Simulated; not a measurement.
All-electron atom: Rf2+ in [Rn] 5f14 6f2 (not the ground configuration).

All-electron calculation, scalar-relativistic Kohn-Sham, PBE, spin-polarised, spherical densities, finite nucleus; open shells are filled with parallel spins first (spin-orbit coupling, left out, can overturn this in heavy ions); Fermi nuclear charge, rms radius 5.95 fm (estimated from 0.836 A^(1/3) + 0.57 fm). Program: a radial shooting solver on a logarithmic mesh with Libxc functionals.

Energy parts (hartree):
part                       energy
total                 -38458.9982
kinetic                48100.3957
electron-nucleus      -99901.8637
Hartree                13934.2630
exchange-correlation    -591.7932

Orbitals (lengths in bohr, moments of r in powers of bohr; <r^-3> diverges for s and p1/2):
| orbital | occ. | eigenvalue (hartree) | <r^-3> | <r> |
|---|---|---|---|---|
| 1s up | 1 | -5794.328 | - | 0.01124 |
| 1s down | 1 | -5794.328 | - | 0.01124 |
| 2s up | 1 | -1139.429 | - | 0.04712 |
| 2s down | 1 | -1139.429 | - | 0.04712 |
| 2p up | 3 | -898.0929 | 81660 | 0.04576 |
| 2p down | 3 | -898.0929 | 81660 | 0.04576 |
| 3s up | 1 | -299.2965 | - | 0.1222 |
| 3s down | 1 | -299.2963 | - | 0.1222 |
| 3p up | 3 | -234.0743 | 20810 | 0.1295 |
| 3p down | 3 | -234.0741 | 20810 | 0.1295 |
| 3d up | 5 | -187.9924 | 2028 | 0.1187 |
| 3d down | 5 | -187.9923 | 2028 | 0.1187 |
| 4s up | 1 | -82.25687 | - | 0.2615 |
| 4s down | 1 | -82.25678 | - | 0.2615 |
| 4p up | 3 | -61.07082 | 5831 | 0.2875 |
| 4p down | 3 | -61.07076 | 5831 | 0.2875 |
| 4d up | 5 | -43.50499 | 529.8 | 0.2969 |
| 4d down | 5 | -43.50491 | 529.8 | 0.2969 |
| 4f up | 7 | -26.20761 | 123.3 | 0.2850 |
| 4f down | 7 | -26.20747 | 123.3 | 0.2850 |
| 5s up | 1 | -20.20307 | - | 0.5253 |
| 5s down | 1 | -20.20267 | - | 0.5253 |
| 5p up | 3 | -13.32639 | 1556 | 0.5998 |
| 5p down | 3 | -13.32592 | 1556 | 0.5998 |
| 5d up | 5 | -7.19122 | 120.3 | 0.6882 |
| 5d down | 5 | -7.19077 | 120.3 | 0.6882 |
| 5f up | 7 | -1.60222 | 16.48 | 0.9313 |
| 5f down | 7 | -1.60142 | 16.50 | 0.9306 |
| 6s up | 1 | -3.79581 | - | 1.137 |
| 6s down | 1 | -3.79507 | - | 1.136 |
| 6p up | 3 | -2.16472 | 250.2 | 1.427 |
| 6p down | 3 | -2.16183 | 251.1 | 1.425 |
| 6d up | 0 | -0.87818 | 10.27 | 2.103 |
| 6d down | 0 | -0.86900 | 10.49 | 2.077 |
| 6f up | 2 | -0.28391 | 0.2741 | 4.796 |
| 7s up | 0 | -0.90904 | - | 2.730 |
| 7s down | 0 | -0.89269 | - | 2.664 |

The highest occupied level is 6f up at -7.726 eV. The configuration is held as typed, so some empty levels lie below it. Spin moment in Bohr magnetons: 2. Summed over all electrons, <r^2> = 94.34 bohr^2, which gives a Langevin (diamagnetic) susceptibility term of -74.7 x 10^-6 cm^3/mol.

The calculation behind this took 0.39 s of wall time on one thread (processor not recorded).
